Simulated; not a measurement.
Total energies of V(CO)6 (VC6O6) from the program at PBE-D4/def2-TZVP, gas phase (1 Eh = 27.2114 eV = 2625.5 kJ/mol). The reference geometry is relaxed at PBE-D4/def2-SVP.

```csv
state,geometry,energy (Eh)
charge 0 doublet,reference,-1623.46060
charge -1 singlet,reference,-1623.57577
charge 0 quartet,relaxed at PBE-D4/def2-SVP,-1623.38409
```

Other spin states of the ions weren't run at this level and may lie lower.

**Question.** Work out the vertical electron affinity, to the singlet.

**Answer.** E(charge 0 doublet) − E(charge -1 singlet) = -1623.46060 − (-1623.57577) = 0.11517 Eh = 3.13 eV. The basis lacks diffuse functions, which makes affinities too small.

**Question.** Which of the charge 0 states is lowest, and how far above it are the others?

**Answer.** The doublet. quartet: -1623.38409 − (-1623.46060) = 0.07651 Eh = 200.9 kJ/mol. A sextet, which d5 allows, wasn't run and may lie lower. The quartet differs in its bonds from the reference.

Cost: 3 timed runs behind this (PBE-D4/def2-TZVP single point; inputs of 13 atoms) needed 6 to 13 s of wall time each, on 4 threads of Intel Xeon Platinum 8375C. The hosts were shared, so the times are rough. The program was a development build.
